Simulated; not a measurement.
# Interaction energy ladder

The pair of CO₂ (SMILES O=C=O, atoms 1–3) and GeH₄ (SMILES [GeH4], atoms 4–8), both closed shells, in one local arrangement (a lower one may exist), relaxed at PBE0-D4/def2-TZVP:

```xyz
8
angstrom
O 0.4533 -0.9625 -2.0123
C -0.2067 -0.0942 -2.3993
O -0.8656 0.7734 -2.7868
Ge 0.1270 0.0534 1.4417
H -0.1412 0.6836 2.8148
H 0.2485 -1.4682 1.5831
H 1.4254 0.6256 0.8581
H -1.0406 0.3888 0.5006
```

Program: an electronic-structure code. Basis: def2-TZVPPD, with def2-QZVPPD for the basis limit. Cores are frozen in the correlated methods. Filled d shells of the heavier atoms are correlated. The def2 sets are not built for correlating such inner shells, so the correlated values are less sure here. B3LYP uses VWN-RPA correlation. Extrapolation: Hartree–Fock as exp(−7.88 √X), correlation as X^−2.97. Interaction energies count from these two fragments, frozen as in the pair, with the counterpoise correction; negative means bound.

(1) What is the interaction energy by CCSD(T) at an estimated basis limit (MP2 extrapolated from triple and quadruple zeta, plus CCSD(T) − MP2 in triple zeta)? (To be estimated.)

(2) Which atoms make the shortest contact between the fragments?

T1 diagnostic: at most 0.019.

Answers

(1) The calculation gives: -1.03 kcal/mol. Hartree–Fock alone gives 0.42 kcal/mol at the basis limit, so without correlation the pair would not bind at this distance. It counts from the two fragments frozen as in the pair.

The same quantity by other methods in triple zeta, and each one's difference from that estimate:
```csv
method,E_int (kcal/mol),difference
PBE-D4,-1.07,-0.04
revPBE-D4,-0.75,0.28
BLYP-D4,-0.75,0.28
r2SCAN-D4,-0.98,0.05
B97M-V,-0.94,0.09
PBE0-D4,-0.98,0.05
B3LYP-D4,-0.90,0.13
HSE06-D4,-0.98,0.04
wB97X-V,-1.02,0.01
wB97M-V,-0.99,0.03
B2PLYP,-0.18,0.84
HF,0.44,1.47
MP2,-0.85,0.18
CCSD,-0.62,0.41
CCSD(T),-0.83,0.20
```
Differences are method less estimate.

(2) C2 and H8, 3.06 Å apart.

Basis-set superposition shift (counterpoise-corrected less uncorrected): CCSD(T) 0.54; MP2 0.55; HF 0.09; PBE0-D4 0.07; wB97M-V 0.09 kcal/mol.

For scale, one of the runs: CCSD(T)/def2-TZVPPD, 239 basis functions, launched by `dft run in.yaml --threads 4 --pin off --events-out ev --progress --plain --max-ram 9574MiB`. Hardware: 4 CPU threads of an Arm Neoverse V1, shared host. Wall time 2.6 min; peak host memory 4.7 GiB.
